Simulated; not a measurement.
Reactions of CH4GeOS, SMILES `C[O][Ge][SH]`.

Isolated molecules relaxed with PBE0-D4/def2-TZVP; ΔE leaves out vibrations. CBS: MP2 limit from def2 TZ/QZ plus the TZ coupled-cluster correction, frozen cores. This one scheme is used for every species. DFT in def2-TZVPP. For Br, Ge, Mg outer-core shells are correlated without core-valence functions, which leaves a few kJ/mol of doubt a bond. Scalar relativity is left out up to krypton. Each species was taken in one conformer, which may not be the lowest.

```tsv
reaction	PBE0-D4 (eV)	PBE-D4 (eV)	CCSD(T)/CBS(def2) (eV)
`C[O][Ge][SH]` + `C#C[SiH](F)F` → `[F][Ge][SH]` + `C#C[SiH](F)OC`	0.02	0.04	0.07
`C[O][Ge][SH]` + CH₃SH → `C[S][Ge][SH]` + CH₃OH	-0.29	-0.27	-0.23
`C[O][Ge][SH]` + `[OH][Al]([F])[Cl]` → `C[O][Ge][F]` + `[OH][Al]([SH])[Cl]`	0.29	0.29	0.33
`C[O][Ge][SH]` + `BNCS` → `[SH][Ge][SH]` + `BNCOC`	-0.22	-0.16	-0.13
`C[O][Ge][SH]` + `C[CH2][Mg][Br]` → `[SH][Ge][Br]` + `C[CH2][Mg][O]C`	0.46	0.42	0.45
```

Largest T1 diagnostic: 0.015, for `C[O][Ge][F]`.

Wall times of runs on species here: PBE0-D4/def2-TZVP vibrational analysis (13 runs), 7.5 s to 3.2 min each. They ran on 2 to 4 threads of various AMD EPYC, Arm Neoverse and Intel Xeon processors (where recorded). Some shared hosts; development build.
